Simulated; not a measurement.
Two structures of C2H9NSi, singlet, reached by relaxing down either side of one saddle point (PBE0-D4/def2-TZVP). Energies are electronic, without zero-point energy. Basis: def2-TZVPP and def2-QZVPP; cores frozen in the correlated methods. Extrapolation: Hartree–Fock as exp(−7.88 √X), correlation as X^−2.97. First:

| atom | x (Å) | y (Å) | z (Å) |
| --- | --- | --- | --- |
| Si1 | -0.9229 | 0.1236 | 0.7571 |
| C2 | 0.5149 | -0.9166 | 0.1657 |
| C3 | 0.8829 | -0.6948 | -1.2979 |
| N4 | -0.5495 | 1.7986 | 0.5856 |
| H5 | 0.1957 | 2.2088 | 1.1258 |
| H6 | -1.2478 | -0.2980 | 2.1560 |
| H7 | -2.1347 | -0.1052 | -0.0786 |
| H8 | 1.3739 | -0.7021 | 0.8136 |
| H9 | 0.2652 | -1.9679 | 0.3505 |
| H10 | 0.0552 | -0.9653 | -1.9589 |
| H11 | 1.7486 | -1.2935 | -1.5933 |
| H12 | 1.1194 | 0.3541 | -1.4900 |
| H13 | -1.3007 | 2.4582 | 0.4647 |

Second:

```json
{"atom": "Si1", "x (Å)": "-1.8390", "y (Å)": "0.4987", "z (Å)": "1.1064"}
{"atom": "C2", "x (Å)": "1.0843", "y (Å)": "-0.8718", "z (Å)": "0.1136"}
{"atom": "C3", "x (Å)": "1.1449", "y (Å)": "-0.2327", "z (Å)": "-1.2616"}
{"atom": "N4", "x (Å)": "-1.8630", "y (Å)": "1.6502", "z (Å)": "0.0059"}
{"atom": "H5", "x (Å)": "1.1095", "y (Å)": "-0.1174", "z (Å)": "0.9064"}
{"atom": "H6", "x (Å)": "-1.2997", "y (Å)": "0.5258", "z (Å)": "2.4948"}
{"atom": "H7", "x (Å)": "-2.4614", "y (Å)": "-0.7972", "z (Å)": "0.7700"}
{"atom": "H8", "x (Å)": "1.9265", "y (Å)": "-1.5457", "z (Å)": "0.2898"}
{"atom": "H9", "x (Å)": "0.1740", "y (Å)": "-1.4688", "z (Å)": "0.2367"}
{"atom": "H10", "x (Å)": "0.2977", "y (Å)": "0.4384", "z (Å)": "-1.4214"}
{"atom": "H11", "x (Å)": "1.1267", "y (Å)": "-0.9892", "z (Å)": "-2.0495"}
{"atom": "H12", "x (Å)": "2.0608", "y (Å)": "0.3498", "z (Å)": "-1.3846"}
{"atom": "H13", "x (Å)": "-1.4614", "y (Å)": "2.5598", "z (Å)": "0.1935"}
```

**Question.** Which bonds change from the first to the second?

**Answer.** C₂H₉NSi (CC[SiH2]N) → SiNH₃ ([NH][SiH2]) + C₂H₆ (CC); bonds formed: C2–H5; bonds broken: Si1–C2, N4–H5.

**Question.** Give the saddle point's structure and its height above each. (To be estimated.)

**Answer.** Computed: 3.581 eV above the first and 1.453 eV above the second (CCSD(T) at an estimated basis limit (MP2 extrapolated from triple and quadruple zeta, plus CCSD(T) − MP2 in triple zeta)).
Si1  (-1.244, 0.266, 0.773)
C2  (0.647, -0.457, 0.200)
C3  (0.913, -0.587, -1.290)
N4  (-0.746, 1.811, 0.644)
H5  (0.326, 0.785, 0.445)
H6  (-1.497, -0.453, 2.062)
H7  (-2.034, -0.463, -0.267)
H8  (1.561, -0.356, 0.795)
H9  (0.195, -1.377, 0.612)
H10  (-0.018, -0.725, -1.843)
H11  (1.565, -1.435, -1.512)
H12  (1.390, 0.316, -1.675)
H13  (-1.057, 2.673, 1.058)
(Å)

T1 diagnostic: at most 0.016.

Labels in which every atom is bracketed show which atoms are joined, not bond orders.

For scale, one of the runs: CCSD(T)/def2-TZVPP, 261 basis functions, launched by `dft run in.yaml --threads 4 --pin off --events-out ev --progress --plain --max-ram 9574MiB`. Time: 120 s of wall clock on 4 CPU threads of an Arm Neoverse V2; the host was shared. Peak host memory: 6.2 GiB.
